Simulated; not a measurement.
The numbers below are computed, except where a source is named.
The uranium ion U52+, 40 electrons, occupied as [Kr] 4d4.

Code: a radial shooting solver on a logarithmic mesh with Libxc functionals. Model: scalar-relativistic Kohn-Sham, exchange-only LDA, spin-polarised, spherical densities, point nucleus; open shells are filled with parallel spins first (spin-orbit coupling, left out, can overturn this in heavy ions).

Energy parts (eV):
total: -706764.38
kinetic: 841505.24
electron-nucleus: -1677842.42
Hartree: 138859.77
exchange: -9286.97

Orbitals (lengths in bohr, moments of r in powers of bohr; <r^-3> diverges for s and p1/2):
[
 {"orbital": "1s up", "occ.": "1", "eigenvalue (eV)": "-118737.3", "<r^-3>": "-", "<r^2>": "0.0002615"},
 {"orbital": "1s down", "occ.": "1", "eigenvalue (eV)": "-118737.0", "<r^-3>": "-", "<r^2>": "0.0002615"},
 {"orbital": "2s up", "occ.": "1", "eigenvalue (eV)": "-24406.42", "<r^-3>": "-", "<r^2>": "0.003904"},
 {"orbital": "2s down", "occ.": "1", "eigenvalue (eV)": "-24400.36", "<r^-3>": "-", "<r^2>": "0.003904"},
 {"orbital": "2p up", "occ.": "3", "eigenvalue (eV)": "-20730.68", "<r^-3>": "47540", "<r^2>": "0.003493"},
 {"orbital": "2p down", "occ.": "3", "eigenvalue (eV)": "-20725.34", "<r^-3>": "47560", "<r^2>": "0.003492"},
 {"orbital": "3s up", "occ.": "1", "eigenvalue (eV)": "-8104.959", "<r^-3>": "-", "<r^2>": "0.02453"},
 {"orbital": "3s down", "occ.": "1", "eigenvalue (eV)": "-8100.683", "<r^-3>": "-", "<r^2>": "0.02451"},
 {"orbital": "3p up", "occ.": "3", "eigenvalue (eV)": "-7078.180", "<r^-3>": "11860", "<r^2>": "0.02610"},
 {"orbital": "3p down", "occ.": "3", "eigenvalue (eV)": "-7073.558", "<r^-3>": "11870", "<r^2>": "0.02607"},
 {"orbital": "3d up", "occ.": "5", "eigenvalue (eV)": "-6214.676", "<r^-3>": "1322", "<r^2>": "0.02152"},
 {"orbital": "3d down", "occ.": "5", "eigenvalue (eV)": "-6208.917", "<r^-3>": "1322", "<r^2>": "0.02150"},
 {"orbital": "4s up", "occ.": "1", "eigenvalue (eV)": "-3728.937", "<r^-3>": "-", "<r^2>": "0.09817"},
 {"orbital": "4s down", "occ.": "1", "eigenvalue (eV)": "-3714.046", "<r^-3>": "-", "<r^2>": "0.09820"},
 {"orbital": "4p up", "occ.": "3", "eigenvalue (eV)": "-3354.138", "<r^-3>": "3959", "<r^2>": "0.1086"},
 {"orbital": "4p down", "occ.": "3", "eigenvalue (eV)": "-3339.475", "<r^-3>": "3952", "<r^2>": "0.1088"},
 {"orbital": "4d up", "occ.": "4", "eigenvalue (eV)": "-3012.106", "<r^-3>": "434.0", "<r^2>": "0.1082"},
 {"orbital": "4d down", "occ.": "0", "eigenvalue (eV)": "-2997.374", "<r^-3>": "433.7", "<r^2>": "0.1084"},
 {"orbital": "5s up", "occ.": "0", "eigenvalue (eV)": "-2126.039", "<r^-3>": "-", "<r^2>": "0.2862"},
 {"orbital": "5s down", "occ.": "0", "eigenvalue (eV)": "-2118.120", "<r^-3>": "-", "<r^2>": "0.2874"},
 {"orbital": "5p up", "occ.": "0", "eigenvalue (eV)": "-1955.795", "<r^-3>": "1747", "<r^2>": "0.3169"},
 {"orbital": "5p down", "occ.": "0", "eigenvalue (eV)": "-1948.562", "<r^-3>": "1736", "<r^2>": "0.3184"}
]

The highest occupied level is 4d up at -3012.1 eV. Spin moment in Bohr magnetons: 4. For comparison, the ionisation energy in NIST's Atomic Spectra Database is 3073 eV (theoretical). In exact Kohn-Sham theory the highest level is minus the ionisation energy; the functional's error, spin-orbit coupling or QED terms that a run lacks, the filling of open shells and the uncertainty of a tabulated value can all part the two. The density falls to 0.001 e/bohr^3 at r = 0.85 bohr.

Cost: the calculation behind this took 0.31 s (wall time) on one thread (processor not recorded).
